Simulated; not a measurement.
Reactions of CH₅ClSSi (`C[SiH](S)Cl`).

Isolated molecules relaxed with PBE0-D4/def2-TZVP; ΔE leaves out vibrations. CCSD(T)/CBS is the MP2 limit (def2-TZVPP, def2-QZVPP) plus CCSD(T) − MP2 in def2-TZVPP, frozen cores. This one scheme is used for every species, atoms too. No spin–orbit coupling; open shells (•) take unrestricted orbitals. Spin–orbit coupling would lower the free atoms: a little for C, Cl, S, Si. For Se outer-core shells are correlated without core-valence functions, so the limit isn't a true one: a few kJ/mol of doubt a bond, and 10 to 20 or more in all where bonds break to atoms. Scalar relativity is left out up to krypton. Each species was taken in one conformer, which may not be the lowest.

Question: Order these by ΔE at CCSD(T)/CBS, lowest first. (Estimate.)
A. `C[SiH](S)Cl` → `[SH]`• + `C[SiH]Cl`•
B. `C[SiH](S)Cl` + `C=CN[SiH3]` → `C=CN(C)[SiH3]` + `S[SiH2]Cl`
C. `C[SiH](S)Cl` + H₂Se → `C[SiH](S)[SeH]` + HCl
D. `C[SiH](S)Cl` + `S[SiH2]Cl` → `C[SiH](Cl)S[SiH2]Cl` + H₂S
E. `C[SiH](S)Cl` + `BO` → `BO[SiH](S)Cl` + CH₄
F. `C[SiH](S)Cl` + H–F → `C[SiH](F)Cl` + H₂S
G. `C[SiH](S)Cl` → C• + Cl• + 5 H• + S• + Si•
H. `C[SiH](S)Cl` → `C[Si]Cl` + H₂S

Answer: E (-21.6 kcal/mol), F (-19.3 kcal/mol), D (-2.3 kcal/mol), C (+8.5 kcal/mol), B (+18.0 kcal/mol), H (+61.0 kcal/mol), A (+95.4 kcal/mol), G (+731.5 kcal/mol).

Largest T1 diagnostic: 0.014, for `BO`.

Wall-clock times of runs on species here: PBE0-D4/def2-TZVP vibrational analysis (14 runs), 1.2 s to 3.8 min each. They ran on 2 to 4 threads of AMD EPYC 7R13 or Intel Xeon Platinum 8259CL (where recorded), plus one NVIDIA H100 GPU for one of the runs. Some shared hosts and GPUs; development build.
